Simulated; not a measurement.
The numbers below are computed, except where a source is named.
Question: Spin polarisation of the 5f2 shell in Pa3+. Start: [Rn] 5f(up 1, down 1); electrons of 5f are moved from spin down to spin up, other shells keep equal spins. Code: a radial shooting solver on a logarithmic mesh with Libxc functionals. Model: scalar-relativistic Kohn-Sham, BLYP, spin-polarised, spherical densities, finite nucleus; Fermi nuclear charge, rms radius of each element as measured or else 0.836 A^(1/3) + 0.57 fm. Estimate the energy gained and the exchange splitting at a moment of 2 Bohr magnetons.

Answer: At moment 2 the spin-polarisation energy is -0.525 eV and the 5f exchange splitting 1.048 eV, that is 0.524 eV per Bohr magneton; E = -I m^2/4 would give I = 0.525 eV.

Cost: of two timed runs behind this, the shorter took 0.35 s of wall time and the longer 0.39 s, on one thread (processor not recorded).
